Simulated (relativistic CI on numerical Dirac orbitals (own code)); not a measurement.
## Electric-dipole transitions in Fm XCIII

Method of calculation: Dirac-Coulomb-Breit CI, orbitals from a KLI potential per configuration, QED by a radiative potential, unscaled Slater integrals (own radial code, finite nucleus).

Configuration list (outside the closed core 1s2): 2s²2p⁴, 2s2p⁵, 2p⁶, 2s²2p³3s, 2s²2p³3p, 2s²2p³3d, 2p⁵3s, 2p⁵3p, 2p⁵3d, 2s2p⁴3s, 2s2p⁴3p, 2s2p⁴3d, 2s²2p³4s, 2s²2p³4p, 2s²2p³4d, 2s²2p³4f. Levels of other configurations are missing.

```
λ vac (Å)               Lower                Upper   A (s⁻¹)        gf  Branching (%)
   0.5205      2s²2p⁴ ³P2 [1]   2s²2p³4d ³D°3 [85]  3.95e+15  1.12e+00           88.3
   0.5218      2s²2p⁴ ¹D2 [4]  2s²2p³3d ³F°3 [200]  3.35e+15  9.57e-01           98.2
   0.5236      2s²2p⁴ ³P2 [1]   2s²2p³3d ³P°1 [80]  6.65e+15  8.20e-01           84.9
   0.5238      2s²2p⁴ ³P2 [1]   2s²2p³3d ³D°2 [79]  6.15e+15  1.26e+00           94.6
   0.5239      2s²2p⁴ ³P2 [1]   2s²2p³3d ³F°3 [78]  4.91e+15  1.41e+00           94.3
   0.5561      2s²2p⁴ ³P2 [1]    2s2p⁴3p ³D°3 [44]  2.04e+15  6.62e-01           95.9
   0.6847      2s²2p⁴ ³P1 [3]  2s²2p³3d ³P°2 [109]  2.97e+15  1.04e+00           87.8
   0.6851      2s²2p⁴ ¹D2 [4]  2s²2p³3d ³F°3 [110]  3.45e+15  1.70e+00           99.9
   0.6856      2s2p⁵ ³P°2 [5]    2s2p⁴3d ³D3 [135]  4.37e+15  2.15e+00           89.8
   0.6868      2s²2p⁴ ³P1 [3]  2s²2p³3d ³S°1 [105]  3.97e+15  8.43e-01           67.7
   0.6873      2s²2p⁴ ¹D2 [4]  2s²2p³3d ¹D°2 [107]  6.71e+15  2.38e+00           97.1
   0.6873      2s²2p⁴ ¹D2 [4]  2s²2p³3d ¹F°3 [106]  6.09e+15  3.02e+00           99.7
   0.6874      2s²2p⁴ ³P1 [3]  2s²2p³3d ³D°2 [104]  6.36e+15  2.25e+00           94.8
   0.6879      2s²2p⁴ ³P2 [1]   2s²2p³3d ³D°3 [25]  8.19e+15  4.07e+00          100.0
   0.6887      2s²2p⁴ ³P2 [1]   2s²2p³3d ³D°2 [24]  3.63e+15  1.29e+00           99.9
   0.6893      2s2p⁵ ¹P°1 [6]    2s2p⁴3d ¹D2 [138]  8.06e+15  2.87e+00           89.9
   0.6901      2s2p⁵ ¹P°1 [6]    2s2p⁴3d ¹P1 [137]  5.51e+15  1.18e+00           91.6
   0.6903      2s2p⁵ ³P°2 [5]    2s2p⁴3d ³P2 [132]  6.65e+15  2.37e+00           91.4
   0.6908      2s²2p⁴ ¹S0 [2]   2s²2p³3d ¹P°1 [26]  5.09e+15  1.09e+00           91.2
   0.6910      2s2p⁵ ³P°2 [5]    2s2p⁴3d ³D3 [130]  4.82e+15  2.42e+00           96.8
   1.8168      2s²2p⁴ ³P2 [1]       2s2p⁵ ¹P°1 [6]  4.17e+14  6.19e-01           72.9
   1.8534      2s²2p⁴ ³P2 [1]       2s2p⁵ ³P°2 [5]  2.37e+14  6.11e-01           99.9
   1.9473   2s²2p³3p ³D3 [15]   2s²2p³4d ³F°4 [83]  5.13e+14  2.63e+00           98.9
   1.9912  2s²2p³3d ³D°2 [19]    2s²2p³4f ³F3 [87]  8.00e+14  3.33e+00           75.4
   1.9931  2s²2p³3d ³F°3 [20]    2s²2p³4f ³G4 [89]  1.01e+15  5.41e+00           92.0
   2.0915  2s²2p³3d ³F°4 [23]    2s²2p³4f ³G5 [93]  1.03e+15  7.45e+00           99.5
   2.0979  2s²2p³3d ³D°2 [24]    2s²2p³4f ³F3 [92]  8.24e+14  3.81e+00           78.5
   2.1055  2s²2p³3d ³D°3 [25]    2s²2p³4f ³F4 [91]  9.13e+14  5.46e+00           85.1
   2.1109  2s²2p³3d ¹P°1 [26]    2s²2p³4f ¹D2 [94]  8.04e+14  2.69e+00           76.1
   6.3877  2s²2p³3s ³P°2 [11]    2s²2p³3p ³D3 [15]  3.72e+13  1.59e+00           84.3
```

Terms are leading LS components. Brackets give the number of a level in order of energy, since labels repeat. The list gives strong lines, with weight on those to low levels, without lines whose two gauges differ by over a factor of 2.5, among the lowest 200 of 342 levels, so that lines to higher ones, which can be the strongest, are missing. Levels whose partners in the same complex of configurations lie outside the list can be far off, and so can their lines. Rates are taken at the computed energies, electric ones in the length gauge.

At this charge energies of transitions that change n are usually good to better than 1 %, and those within a shell (Δn = 0) to a few per cent.

LS names give the leading component of a level, which can be under half, so a name can repeat, a term be missing and a line seem to break the LS rules.

The calculation behind this needed 0.71 s of wall time on one thread (processor not recorded).
